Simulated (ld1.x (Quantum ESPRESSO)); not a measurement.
**An odd input for ld1.x (Quantum ESPRESSO) 7.5 (promethium)**

Command:

```bash
ld1.x < Pm.in > Pm.out
```

Input:

```
&input
   title='Pm', zed=61., rel=1, dft='PZ', iswitch=3,
   config='[Xe] 4f4 5d1 6s2 6p0',
   nld=4, rlderiv=2.65, eminld=-11.0, emaxld=5.0, deld=0.04
 /
 &inputp
   pseudotype=2, zval=30.0, tm=.true., lloc=-2, rcloc=2.30,
   nlcc=.false.,
   file_pseudopw='Pm.UPF', file_wfcaegen='ae.wfc', file_wfcncgen='nc.wfc', file_beta='beta', file_chi='chi'
 /
4
5S  1  0   2.00   0.00  1.85  1.85  0.0
5P  2  1   6.00   0.00  2.45  2.45  0.0
4D  3  2  10.00   0.00  0.95  0.95  0.0
4F  4  3   4.00   0.00  1.40  1.40  0.0
 &test
   configts(1)='4d10 4f4 5s2 5p6 5d1 6s2 6p0'
 /
```

Output:

```
Program LD1 v.7.5

 %%%%%%%%%%%%%%%%%%%%%%%%%%%%%%%%%%%%%%%%%%%%%%%%%%%%%%%%%%%%%%%%%%%%%%%%%%%%%%
     Error in routine ld1_readin (1):
     supplied ( 30.00) and calculated ( 25.00) valence charge do not match
 %%%%%%%%%%%%%%%%%%%%%%%%%%%%%%%%%%%%%%%%%%%%%%%%%%%%%%%%%%%%%%%%%%%%%%%%%%%%%%

     stopping ...
```

Problem. This input was made by a single change from one that runs to its end. What was changed?

Solution. The change: valence charge typed as zval=30.0. The program refuses the input: "ld1_readin: supplied ( 30.00) and calculated ( 25.00) valence charge do not match".
